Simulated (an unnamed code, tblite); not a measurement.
Spin states of [Co(mal)2]2- (C6H4CoO8²⁻), formally d⁷, each relaxed with r2SCAN-D4/def2-SVP in the unnamed code. Electronic energies in the gas phase.

The xTB rows come from tblite. Correlated methods freeze 19 core orbitals; core or outer-core shells of Co are correlated, in sets that lack core-valence functions. Single mean-field runs in def2-TZVP are fitted with def2-universal-jkfit. A multiply charged anion in the gas phase is held together partly by the finite basis.

Doublet geometry:

```tsv
atom	x (Å)	y (Å)	z (Å)
Co1	0.0019	0.0026	0.0025
O2	0.8264	1.4566	-0.9272
C3	0.2020	2.4751	-1.4059
O4	0.7351	3.4324	-1.9750
C5	-1.3313	2.4431	-1.2375
C6	-1.7517	2.2282	0.2220
O7	-2.4809	3.0434	0.7898
O8	-1.2969	1.1462	0.7679
H9	-1.7052	1.5798	-1.8212
H10	-1.7709	3.3719	-1.6286
O11	1.3008	-1.1404	-0.7632
C12	1.7523	-2.2260	-0.2216
O13	2.4809	-3.0398	-0.7922
C14	1.3301	-2.4473	1.2364
C15	-0.2032	-2.4744	1.4047
O16	-0.7395	-3.4318	1.9704
O17	-0.8238	-1.4512	0.9312
H18	1.7074	-1.5886	1.8250
H19	1.7665	-3.3799	1.6225
```

Quartet geometry (C2h within 0.1 Å):

```xyz
19

Co    0.0004   -0.0012   -0.0003
O    -1.1883   -1.0204   -1.2071
C    -1.3902   -0.8052   -2.4608
O    -2.0460   -1.5306   -3.2135
C    -0.7581    0.4891   -3.0182
C     0.7603    0.6014   -2.7713
O     1.5201    0.7657   -3.7294
O     1.1221    0.5294   -1.5368
H    -1.2408    1.3377   -2.4959
H    -0.9648    0.5643   -4.0951
O    -1.1206   -0.5332    1.5361
C    -0.7596   -0.6031    2.7710
O    -1.5198   -0.7676    3.7287
C     0.7583   -0.4880    3.0190
C     1.3890    0.8064    2.4604
O     2.0431    1.5337    3.2127
O     1.1881    1.0194    1.2061
H     1.2427   -1.3366    2.4982
H     0.9641   -0.5615    4.0962
```

Run but left out: HF/def2-TZVP, PBE-QIDH/def2-TZVP, MP2/def2-TZVP (doublet: ⟨S²⟩ 1.18 to 1.29, where a pure state has 0.75).

Only these spin states were relaxed.

```csv
level,quartet − doublet (kJ/mol),lowest of these,remarks
GFN1-xTB,191.1,doublet,–
GFN2-xTB,188.9,doublet,–
PBE-D4/def2-TZVP,24.7,doublet,"HOMO above zero (doublet), HOMO above zero (quartet)"
BLYP-D4/def2-TZVP,27.0,doublet,"HOMO above zero (doublet), HOMO above zero (quartet)"
r2SCAN-D4/def2-TZVP,-2.9,quartet,"HOMO above zero (doublet), HOMO above zero (quartet), spin-contaminated (⟨S²⟩ 0.92) (doublet)"
PBE0-D4/def2-TZVP,-34.4,quartet,"HOMO above zero (doublet), HOMO above zero (quartet), spin-contaminated (⟨S²⟩ 0.89) (doublet)"
ωB97M-V/def2-TZVP,-25.4,quartet,–
RPA@PBE/def2-TZVP,-10.4,quartet,–
```

| state | donor atoms | mean metal–ligand distance (Å) | range (Å) | Mulliken spin on the metal (PBE0) |
| --- | --- | --- | --- | --- |
| doublet | 4 | 1.902 | 1.89–1.91 | 1.06 |
| quartet | 4 | 1.976 | 1.97–1.98 | 2.78 |

⟨S²⟩ at PBE0-D4/def2-TZVP: doublet 0.89 (pure 0.75), quartet 3.76 (pure 3.75).

Change of the quartet − doublet gap on mixing in exact exchange, in kJ/mol: PBE to PBE0 (25 % exact exchange) -59.1.

The xTB methods have no term that favours high spin, so they put low spin too low.

Timing: runs behind this (inputs of 19 atoms), wall time, on AMD EPYC 7R13. Of these: PBE-D4/def2-TZVP single point in the unnamed code (2 runs), 5 to 6.5 s each on one NVIDIA H100 GPU, with 2 threads; BLYP-D4/def2-TZVP single point in the unnamed code (2 runs), 8.5 to 13 s each on one NVIDIA H100 GPU, with 2 threads; r2SCAN-D4/def2-TZVP single point in the unnamed code (2 runs), 17 to 26 s each on one NVIDIA H100 GPU, with 2 threads; wB97M-V/def2-TZVP single point in the unnamed code (2 runs), 23 to 34 s each on one NVIDIA H100 GPU, with 2 threads; r2SCAN-D4/def2-SVP relaxation in the unnamed code (2 runs), 32 to 59 s each on one NVIDIA H100 GPU, with 2 threads. Each time covers all that its run computed. The hosts and some GPUs were shared with other jobs. The unnamed code was a development build.
